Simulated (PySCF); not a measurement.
Excitations are Tamm–Dancoff values on a coarser integration grid. The basis has no diffuse functions, so Rydberg states are missing or too high.

B5H8N5 (charge 0, multiplicity 1)

Calculation: ωB97X-D3(BJ)/def2-TZVP // PBE0-D3(BJ)/def2-SVP (PySCF).

```
Quantity                                                            Value
-------------------------------------------  ----------------------------
HOMO                                                             -9.05 eV
dipole moment                                                      0.13 D
LUMO                                                              1.47 eV
HOMO–LUMO gap                                                    10.53 eV
S1 excitation (TDA)                                               5.37 eV
S1 oscillator strength                                              0.000
brightest of the four lowest singlets (TDA)                       6.65 eV
T1 excitation (TDA)                                               5.10 eV
S1–T1 gap (TDA)                                                   0.27 eV
vertical ionisation energy (Delta-SCF)                            8.67 eV
total energy                                                 -403.5146 Ha
cost                                         very roughly 30 core-minutes
```

```xyz
18

B     -2.5550     0.0930     0.0028
N     -1.8318     1.3206    -0.0006
B     -0.4398     1.6193    -0.0027
N      0.6384     0.6832    -0.0021
B      2.0224     1.0799    -0.0043
N      2.8167    -0.1026    -0.0032
B      1.9385    -1.2241     0.0000
N      0.5870    -0.7278     0.0006
B     -0.5564    -1.5831     0.0037
N     -1.9230    -1.1839     0.0047
H     -3.7655     0.1371     0.0042
H     -2.4187     2.1463    -0.0016
H     -0.0992     2.7776    -0.0053
H      2.3994     2.2194    -0.0067
H      3.8247    -0.1393    -0.0040
H      2.2316    -2.3880     0.0019
H     -0.3009    -2.7630     0.0056
H     -2.5684    -1.9647     0.0071
```
Charge 0, spin multiplicity 1.
